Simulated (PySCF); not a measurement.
Isomers of C6H9N. Method: TDDFT wB97X-D/def2-SVPD, vertical, gas phase, core orbitals frozen in the response in PySCF. Geometries: GFN2-xTB; one conformer of each isolated species. Triplets are in the Tamm–Dancoff approximation.

A. `[H]/N=C\C(=C)C1CC1`
B. `C#C[C@H]1NCCC1`
C. `N#CC1CCCC1`
D. `C=CC(=C)/C=N\C`

Lowest singlet levels (six at most, fewer where fewer were computed) with oscillator strengths:

1. 265 nm (f 0.003); 221 nm (f 0.015); 216 nm (f 0.364); 198 nm (f 0.175); 186 nm (f 0.100); 173 nm (f 0.004); T1 3.33 eV
2. 193 nm (f 0.014); 188 nm (f 0.001); 183 nm (f 0.004); 179 nm (f 0.008); 170 nm (f 0.032); 168 nm (f 0.018); T1 5.56 eV
3. 158 nm (f 0.001); 151 nm (f 0.005); 151 nm (f 0.005); 138 nm (f 0.018); 137 nm (f 0.018); 134 nm (f 0.001); T1 6.62 eV
4. 278 nm (f 0.003); 233 nm (f 0.175); 179 nm (f 0.000); 172 nm (f 0.178); 172 nm (f 0.016); 161 nm (f 0.002); T1 3.27 eV

**Question.** Match each spectrum to its molecule.

**Answer.** 1 = D, 2 = B, 3 = C, 4 = A.
- A: S1 at 4.46 eV, HOMO-1→LUMO (95%); Löwdin shares by element: HOMO carbon 62% or more, nitrogen 10% (atoms not listed hold the other 28%); LUMO carbon 61% or more, nitrogen 22% (atoms not listed hold the other 18%); HOMO -8.93 and LUMO 0.33 eV.
- B: S1 at 6.43 eV, HOMO→LUMO (51%), HOMO→LUMO+2 (16%), HOMO→LUMO+1 (15%); Löwdin shares by element: HOMO nitrogen 56%, carbon 22% or more (atoms not listed hold the other 22%); LUMO carbon 48% or more (atoms not listed hold the other 52%); HOMO -8.51 and LUMO 2.28 eV.
- C: S1 at 7.84 eV, HOMO→LUMO (23%), HOMO→LUMO+4 (15%), HOMO→LUMO+1 (13%); Löwdin shares by element: HOMO carbon 41% or more, nitrogen 37% (atoms not listed hold the other 22%); LUMO carbon 28% or more, hydrogen 11% or more (atoms not listed hold the other 61%); HOMO -10.95 and LUMO 1.97 eV.
- D: S1 at 4.68 eV, HOMO-1→LUMO (30%), HOMO-1→LUMO+1 (28%), HOMO→LUMO (21%); Löwdin shares by element: HOMO carbon 45% or more, nitrogen 18% (atoms not listed hold the other 36%); LUMO carbon 74% or more (atoms not listed hold the other 26%); HOMO -8.82 and LUMO 0.53 eV.

Cost: 4 timed runs behind this (TDDFT wB97X-D/def2-SVPD; inputs of 16 atoms) needed 36 to 57 s of wall time each, on one thread (processor not recorded).
